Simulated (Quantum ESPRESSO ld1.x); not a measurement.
ld1.x (Quantum ESPRESSO 7.5) input

```
 &input
    atom='Fm',
    iswitch=1,
    rel=2,
    dft='PBESOL',
    config='[Ar] 3d10 4s2 4p1',
    rel_dist='average',
    verbosity='high',
    lsmall=.true.,
    prefix='ld1',
    max_out_wfc=37,
    file_charge='ld1.rho',
 /
```

It prints (banner and zero overlaps left out):

```
     Program LD1 v.7.5 starts

     --------------------------- All-electron run ----------------------------

     dirac relativistic calculation

     atomic number is100.00
     dft =PBESOL   lsd =0 sic =0 latt =0  beta=0.20 tr2=1.0E-14
     Exchange-correlation= PBESOL
                           (   1   4  10   8   0   0   0)
     mesh =2153 r(mesh) = 100.56757 a.u. xmin = -8.00 dx = 0.00800
     1 Ry =  13.60569312 eV, c = 137.03599908

     n l j   nl                  e(Ry)          e(Ha)          e(eV)
     Spin orbit split results
     1 0 0.5 1S 1( 2.00)  -10817.054249585   -5408.527124793-147173.5206146
     2 0 0.5 2S 1( 2.00)   -2356.500589780   -1178.250294890 -32061.8238687
     2 1 0.5 2P 1( 2.00)   -2290.004372777   -1145.002186389 -31157.0967463
     2 1 1.5 2P 1( 4.00)   -1857.697393848    -928.848696924 -25275.2606561
     3 0 0.5 3S 1( 2.00)    -841.215654075    -420.607827038 -11445.3220396
     3 1 0.5 3P 1( 2.00)    -812.372296756    -406.186148378 -11052.8881713
     3 1 1.5 3P 1( 4.00)    -706.140982487    -353.070491244  -9607.5375093
     3 2 1.5 3D 1( 4.00)    -664.502295830    -332.251147915  -9041.0143166
     3 2 2.5 3D 1( 6.00)    -643.710914394    -321.855457197  -8758.1331612
     4 0 0.5 4S 1( 2.00)    -416.321882139    -208.160941069  -5664.3477688
     4 1 0.5 4P 1( 0.33)    -403.595825228    -201.797912614  -5491.2009438
     4 1 1.5 4P 1( 0.67)    -365.829025190    -182.914512595  -4977.3574522
     Averaged results
     1 0     1S 1( 2.00)  -10817.054249585   -5408.527124793-147173.5206146
     2 0     2S 1( 2.00)   -2356.500589780   -1178.250294890 -32061.8238687
     2 1     2P 1( 6.00)   -2001.799720158   -1000.899860079 -27235.8726862
     3 0     3S 1( 2.00)    -841.215654075    -420.607827038 -11445.3220396
     3 1     3P 1( 6.00)    -741.551420577    -370.775710289 -10089.3210633
     3 2     3D 1(10.00)    -652.027466968    -326.013733484  -8871.2856233
     4 0     4S 1( 2.00)    -416.321882139    -208.160941069  -5664.3477688
     4 1     4P 1( 1.00)    -378.417958536    -189.208979268  -5148.6386161

     final scf error:  5.6E-16 reached in  19 iterations

     Etot =  -61032.285313 Ry,  -30516.142657 Ha, -830386.544566 eV

     Ekin =   81386.121532 Ry,   40693.060766 Ha, 1107314.594036 eV
     Encl = -150721.802263 Ry,  -75360.901132 Ha,-2050674.588541 eV
     Eh   =    9042.370077 Ry,    4521.185038 Ha,  123027.712371 eV
     Exc  =    -738.974659 Ry,    -369.487329 Ha,  -10054.262431 eV

     normalization and overlap integrals

     s(1S/1S) =  1.000000  <r> =   0.0120  <r2> =    0.0002  r(max) =   0.0069
     LC norm =  0.84393815 + SC norm =  0.15606185 =  1.00000000
     s(2S/2S) =  1.000000  <r> =   0.0493  <r2> =    0.0030  r(max) =   0.0422
     LC norm =  0.96246113 + SC norm =  0.03753887 =  1.00000000
     s(2P/2P) =  1.000000  <r> =   0.0394  <r2> =    0.0020  r(max) =   0.0302
     LC norm =  0.96237194 + SC norm =  0.03762806 =  1.00000000
     s(2P/2P) =  1.000000  <r> =   0.0507  <r2> =    0.0031  r(max) =   0.0396
     LC norm =  0.96937104 + SC norm =  0.03062896 =  1.00000000
     s(3S/3S) =  1.000000  <r> =   0.1270  <r2> =    0.0186  r(max) =   0.1194
     LC norm =  0.98652497 + SC norm =  0.01347503 =  1.00000000
     s(3P/3P) =  1.000000  <r> =   0.1185  <r2> =    0.0165  r(max) =   0.1102
     LC norm =  0.98660125 + SC norm =  0.01339875 =  1.00000000
     s(3P/3P) =  1.000000  <r> =   0.1374  <r2> =    0.0219  r(max) =   0.1283
     LC norm =  0.98856590 + SC norm =  0.01143410 =  1.00000000
     s(3D/3D) =  1.000000  <r> =   0.1176  <r2> =    0.0161  r(max) =   0.0986
     LC norm =  0.98875844 + SC norm =  0.01124156 =  1.00000000
     s(3D/3D) =  1.000000  <r> =   0.1230  <r2> =    0.0175  r(max) =   0.1026
     LC norm =  0.98921672 + SC norm =  0.01078328 =  1.00000000
     s(4S/4S) =  1.000000  <r> =   0.2512  <r2> =    0.0714  r(max) =   0.2513
     LC norm =  0.99371429 + SC norm =  0.00628571 =  1.00000000
     s(4P/4P) =  1.000000  <r> =   0.2455  <r2> =    0.0687  r(max) =   0.2453
     LC norm =  0.99380312 + SC norm =  0.00619688 =  1.00000000
     s(4P/4P) =  1.000000  <r> =   0.2720  <r2> =    0.0841  r(max) =   0.2722
     LC norm =  0.99445011 + SC norm =  0.00554989 =  1.00000000

     LC charge = 30.18753974 + SC charge =  0.81246026 = 31.00000000

     ------------------------ End of All-electron run ------------------------
```

Run on one thread of a shared host, so times are rough (Intel(R) Xeon(R) Processor @ 2.60GHz): 0.6 s of CPU time, 0.64 s wall, 19 iterations on 2153 mesh points.
